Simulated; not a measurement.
Results of a calculation; reference values are marked as such.
Ionisation of neutral francium, [Rn] 7s1, to Fr+, [Rn], under several functionals. Scalar-relativistic Kohn-Sham, spin-polarised, spherical densities, finite nucleus; open shells are filled with parallel spins first (spin-orbit coupling, left out, can overturn this in heavy ions); a radial shooting solver on a logarithmic mesh with Libxc functionals.

| functional | E(Fr) (hartree) | Exc (hartree) | IE (eV) | -e(HOMO) (eV) | <r> HOMO (bohr) | IE error (eV) |
|---|---|---|---|---|---|---|
| r2SCAN | -24251.3150 | -428.3700 | 3.950 | 2.434 | 5.494 | -0.123 |
| Wu-Cohen GGA | -24246.9301 | -426.2676 | 4.091 | 2.381 | 5.389 | +0.018 |
| LDA (Slater exchange, Perdew-Zunger correlation) | -24235.9521 | -415.3662 | 4.294 | 2.491 | 5.337 | +0.221 |
| exchange-only LDA | -24226.7802 | -406.1108 | 3.758 | 2.042 | 5.610 | -0.315 |
| BLYP | -24249.5591 | -428.8675 | 4.120 | 2.244 | 5.421 | +0.047 |

NIST Atomic Spectra Database: 4.073 eV (measured). Closest: Wu-Cohen GGA. The Delta-SCF values span 0.54 eV, the total energies 24.53 hartree. The highest occupied level is 7s.

Cost: 10 timed runs behind this took 0.3 to 0.35 s of wall time each (median 0.32 s), on one thread (processor not recorded).
